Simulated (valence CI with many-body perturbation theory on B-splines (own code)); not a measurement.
**From CI to CI+MBPT in Rf89+**

Calculated by configuration interaction combined with many-body perturbation theory (CI+MBPT): five valence electrons over a frozen Dirac-Fock core [Ne], a basis of 9 s, 9 p, 8 d, 6 f, 3 g, 1 h functions for each j, with the one-electron correlation potential Σ1, the two-electron term Σ2, the three-electron term Σ3, Breit, model QED; selected CI, second order for the rest (own B-spline code, finite nucleus).

The last digits are not significant, and no measured levels were compared; by estimate large intervals hold to a few tenths of a per cent, small ones and those within an open d or f shell to about a per cent. Among the levels kept, up to 620 cm⁻¹ of a level comes from second order outside the variational space, and about a tenth of that is noise between levels of different J, which matters for small intervals.

Each rung adds one term. CI alone is the Dirac-Coulomb CI over the frozen core; QED comes last and gives the full result, which names the levels. Energies are above (3s^2 3p1/2^2 3p3/2) J=3/2 on the same rung, in Ry.

Levels are named by their leading jj configuration (3d3/2^4 stands for four electrons in 3d with j = 3/2), which in mixed levels can hold well under half, so a name can repeat and another be missing. Letters in brackets count levels of one name in rising energy.

```tsv
Level	CI alone	Σ1	Σ2	Σ3	Breit	QED	Full
(3s^2 3p1/2^2 3d3/2) J=3/2	26.77	-0.028	-0.029	-0.023	-0.010	-0.329	26.35
(3s^2 3p1/2^2 3d5/2) J=5/2	57.47	-0.001	-0.043	-0.033	-0.605	-0.266	56.52
(3s^2 3p1/2 3p3/2^2) J=3/2	144.74	+0.041	+0.038	-0.002	-1.610	+0.010	143.22
(3s^2 3p1/2 3p3/2^2) J=5/2	146.04	+0.041	+0.034	-0.005	-1.750	+0.009	144.37
(3s^2 3p1/2 3p3/2^2) J=1/2	147.69	+0.041	+0.031	-0.007	-1.558	+0.008	146.21
(3s 3p1/2^2 3p3/2^2) J=5/2	167.67	+0.010	+0.019	+0.009	-0.697	-1.015	166.00
(3s^2 3p1/2 3p3/2 3d3/2) J=3/2 [a]	169.98	+0.012	+0.011	-0.005	-1.240	-0.558	168.20
(3s^2 3p1/2 3p3/2 3d3/2) J=5/2 [a]	171.13	+0.013	+0.010	-0.019	-1.760	-0.344	169.03
(3s^2 3p1/2 3p3/2 3d3/2) J=1/2 [a]	170.76	+0.011	+0.014	-0.002	-1.138	-0.524	169.12
(3s^2 3p1/2 3p3/2 3d3/2) J=1/2 [b]	171.56	+0.013	+0.006	-0.015	-1.166	-0.688	169.71
(3s^2 3p1/2 3p3/2 3d3/2) J=3/2 [b]	171.84	+0.013	+0.001	-0.016	-1.416	-0.533	169.89
(3s^2 3p1/2 3p3/2 3d3/2) J=7/2	172.52	+0.013	+0.010	-0.023	-1.940	-0.318	170.26
(3s^2 3p1/2 3p3/2 3d3/2) J=5/2 [b]	176.25	+0.013	-0.035	-0.032	-1.671	-0.359	174.17
(3s^2 3p1/2 3p3/2 3d3/2) J=1/2 [c]	177.83	+0.013	-0.052	-0.029	-1.323	-0.510	175.93
(3s^2 3p1/2 3p3/2 3d3/2) J=3/2 [c]	178.44	+0.012	-0.073	-0.027	-1.222	-0.633	176.50
(3s 3p1/2^2 3p3/2 3d3/2) J=5/2 [a]	194.03	-0.018	-0.008	-0.012	-0.623	-1.389	191.98
(3s 3p1/2^2 3p3/2 3d3/2) J=3/2 [a]	194.12	-0.018	-0.011	-0.011	-0.541	-1.386	192.15
(3s 3p1/2^2 3p3/2 3d3/2) J=1/2 [a]	194.42	-0.018	-0.008	-0.011	-0.418	-1.408	192.55
(3s 3p1/2^2 3p3/2 3d3/2) J=7/2	195.49	-0.018	-0.010	-0.016	-0.743	-1.411	193.29
(3s 3p1/2^2 3p3/2 3d3/2) J=3/2 [b]	196.99	-0.017	-0.025	-0.020	-0.760	-1.246	194.92
(3s^2 3p1/2 3d3/2^2) J=5/2	197.41	-0.016	-0.020	-0.028	-1.386	-0.893	195.07
(3s 3p1/2^2 3p3/2 3d3/2) J=1/2 [b]	198.41	-0.017	-0.030	-0.023	-0.688	-1.224	196.43
(3s^2 3p1/2 3p3/2 3d5/2) J=7/2 [a]	200.08	+0.041	+0.014	-0.020	-2.228	-0.255	197.63
(3s 3p1/2^2 3p3/2 3d3/2) J=5/2 [b]	200.51	-0.016	-0.056	-0.031	-1.004	-1.189	198.22
(3s^2 3p1/2 3p3/2 3d5/2) J=9/2	201.65	+0.041	+0.015	-0.026	-2.490	-0.255	198.94
(3s^2 3p1/2 3p3/2 3d5/2) J=3/2 [a]	201.66	+0.040	-0.004	-0.026	-2.180	-0.259	199.23
(3s^2 3p1/2 3p3/2 3d5/2) J=5/2 [a]	202.19	+0.041	0.000	-0.028	-2.325	-0.256	199.62
(3s^2 3p1/2 3p3/2 3d5/2) J=5/2 [b]	203.79	+0.040	-0.026	-0.039	-2.199	-0.264	201.30
(3s^2 3p1/2 3p3/2 3d5/2) J=7/2 [b]	204.47	+0.040	-0.017	-0.040	-2.415	-0.257	201.78
(3s^2 3p1/2 3d3/2^2) J=1/2	204.89	-0.015	-0.069	-0.045	-1.262	-0.839	202.66
(3s^2 3p1/2 3p3/2 3d5/2) J=3/2 [b]	205.27	+0.041	-0.009	-0.043	-2.177	-0.257	202.83
```

The middle columns are the shifts that each term adds.

(1) How does the ionisation energy move along the ladder, and which term matters most?

Answers

(1) CI alone 13596, + Σ1 13597, + Σ2 13597, + Σ3 13597, + Breit 13581, + QED 13577 eV. The largest step is Breit, -15 eV. NIST lists 13600 ± 300 eV (theoretical).

Time and hardware: the calculation behind this took 2.8 min on one thread of AMD EPYC 9R14 (Zen 4). The host was shared with other jobs.
